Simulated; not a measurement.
Values are calculated unless marked as measured or tabulated.
Species: Ta II. Configuration: [Xe] 4f14 5d3 6s1. Code: a radial shooting solver on a logarithmic mesh with Libxc functionals. Model: Dirac Kohn-Sham, Wu-Cohen GGA, spin-unpolarised, spherical densities, point nucleus; open shells fill j = l - 1/2 first.

Normalised radial functions P(r) = r R(r) (large component), r in bohr:

| r | 5s1/2 | 6s1/2 |
|---|---|---|
| 0.0009298 | 0.0582 | 0.0193 |
| 0.00126 | 0.0732 | 0.0242 |
| 0.001708 | 0.0911 | 0.0301 |
| 0.002314 | 0.1118 | 0.0370 |
| 0.003137 | 0.1345 | 0.0445 |
| 0.004251 | 0.1571 | 0.0520 |
| 0.005761 | 0.1759 | 0.0582 |
| 0.007808 | 0.1845 | 0.0610 |
| 0.01058 | 0.1736 | 0.0574 |
| 0.01434 | 0.1319 | 0.0436 |
| 0.01944 | 0.0499 | 0.0165 |
| 0.02634 | -0.0709 | -0.0235 |
| 0.0357 | -0.2038 | -0.0675 |
| 0.04838 | -0.2862 | -0.0947 |
| 0.06557 | -0.2325 | -0.0767 |
| 0.08887 | 0.0002 | 0.0006 |
| 0.1204 | 0.3055 | 0.1014 |
| 0.1632 | 0.4041 | 0.1328 |
| 0.2212 | 0.0755 | 0.0219 |
| 0.2998 | -0.4557 | -0.1530 |
| 0.4063 | -0.5643 | -0.1781 |
| 0.5507 | 0.0378 | 0.0366 |
| 0.7463 | 0.8343 | 0.2830 |
| 1.011 | 1.1295 | 0.2711 |
| 1.371 | 0.8320 | -0.0496 |
| 1.858 | 0.3748 | -0.4491 |
| 2.518 | 0.1007 | -0.6552 |
| 3.412 | 0.0146 | -0.5716 |
| 4.625 | 0.0009 | -0.3195 |
| 6.268 | 0.0000 | -0.1126 |
| 8.495 | 0.0000 | -0.0216 |

5s1/2: eigenvalue -79.685 eV, 4 radial nodes at r = 0.0223, 0.0889, 0.231, 0.543 bohr, <r> = 1.10 bohr, 90 % of the charge inside 1.59 bohr. 6s1/2: eigenvalue -11.561 eV, 5 radial nodes at r = 0.0222, 0.0887, 0.230, 0.529, 1.32 bohr, <r> = 3.06 bohr, 90 % of the charge inside 4.46 bohr.

Cost: the run behind this needed 0.2 s of wall time on one thread (processor not recorded).
